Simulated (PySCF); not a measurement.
How methods differ on the ionisation energy of Db⁶⁷⁺

Db⁶⁷⁺ [Kr] 4d2 [4d3/2^2, M_J = 2] → Db⁶⁸⁺ [Kr] 4d1 [4d3/2^1, M_J = 3/2], as a difference of total energies. Calculation: PySCF 2.14, in an uncontracted even-tempered set (15 s from 13 bohr⁻², ratio 2.8; 14 p from 17 bohr⁻², ratio 2.8; 9 d from 17 bohr⁻², ratio 2.8; 3 f from 62 bohr⁻², ratio 3); the two-component X2C-1e Hamiltonian. Correlated levels: [Ar] 3d10 frozen; the 88 highest virtual spinors dropped. "Screened" scales the spin-orbit matrix elements by Boettger's factors to mimic the two-electron term; Breit and QED terms are absent.

| method | ionisation energy (eV) |
| --- | --- |
| GHF (spin-free) | 4738.1 |
| GMP2 (spin-free) | 4737.7 |
| GHF (screened spin-orbit) | 4804.3 |
| GMP2 (screened spin-orbit) | 4804.2 |

Breit and QED terms and the two-electron picture change are absent.

The spin-free rows relax to the high-spin LS determinant and lack the spin-orbit shift.

The labels give the starting determinants; with spin-orbit coupling the two ends relaxed to ⟨J²⟩ = 6.00, ⟨L²⟩ = 10.35, ⟨S²⟩ = 1.87 and ⟨J²⟩ = 3.75, ⟨L²⟩ = 6.42, ⟨S²⟩ = 1.17.

For comparison: 4810 ± 40 eV (theoretical estimate listed by NIST; NIST Atomic Spectra Database, ionization energies).
